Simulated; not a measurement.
Gas-phase electronic energies from the program, PBE0-D4/def2-TZVP geometries. CBS: MP2 limit from def2 TZ/QZ plus the TZ coupled-cluster correction, frozen cores. Functionals use def2-TZVPP. B3LYP here is the variant with VWN-RPA as its local correlation; programs differ in this. For Br outer-core shells are correlated without core-valence functions, which leaves a few kJ/mol of doubt a bond. Scalar relativity is left out up to krypton. Each species was taken in one conformer, which may not be the lowest.

Consider the formal exchange of groups at the Si–H bond: `[AlH2][O][SiH2]Br` + `NC1=C(O)C1` → `O[SiH](Br)[O][AlH2]` + `NC1=CC1`.

```
             level  ΔE (kcal/mol)  difference from CCSD(T)/CBS
            PBE-D4          -43.9                          5.2
         r2SCAN-D4          -47.9                          1.2
           PBE0-D4          -45.7                          3.4
          B3LYP-D4          -47.3                          1.8
           ωB97X-V          -47.1                          2.0
           ωB97M-V          -48.6                          0.5
            B2PLYP          -48.2                          0.9
               PBE          -43.5                          5.6
            r2SCAN          -47.8                          1.3
              PBE0          -45.4                          3.7
             B3LYP          -46.6                          2.5
     HF/def2-TZVPP          -49.8                         -0.7
    MP2/def2-TZVPP          -49.8                         -0.7
SCS-MP2/def2-TZVPP          -48.7                          0.4
   CCSD/def2-TZVPP          -48.6                          0.5
CCSD(T)/def2-TZVPP          -48.1                          1.0
     HF/def2-QZVPP          -49.9                         -0.8
    MP2/def2-QZVPP          -50.3                         -1.2
SCS-MP2/def2-QZVPP          -49.3                         -0.2
      HF/CBS(def2)          -49.9                         -0.8
     MP2/CBS(def2)          -50.7                         -1.6
    CCSD/CBS(def2)          -49.5                         -0.4
       CCSD(T)/CBS          -49.1                            0
```

Largest T1 diagnostic among the species: 0.011.

From PBE to PBE0 (25 % exact exchange), in def2-TZVPP and without D4, ΔE moves by −1.9 kcal/mol.

CCSD(T)/CBS has its own doubt, a few kJ/mol and more with outer-core shells, so smaller differences from it don't rank the levels.

Wall times of runs on species here (8 to 10 atoms): PBE-D4/def2-TZVPP single point (4 runs), 1.9 to 4.4 s each on 2 to 4 threads; r2SCAN-D4/def2-TZVPP single point (4 runs), 3 to 7 s each on 2 to 4 threads; wB97X-V/def2-TZVPP single point (4 runs), 6 to 11 s each on 2 to 4 threads; wB97M-V/def2-TZVPP single point (4 runs), 7 to 15 s each on 2 to 4 threads; PBE0-D4/def2-TZVP relaxation (4 runs), 16 to 88 s each on 2 to 4 threads; PBE0-D4/def2-TZVP vibrational analysis (2 runs), 88 s to 3.5 min each on 2 threads. They ran on various AMD EPYC, Arm Neoverse and Intel Xeon processors. The hosts were shared with other jobs. The program was a development build.
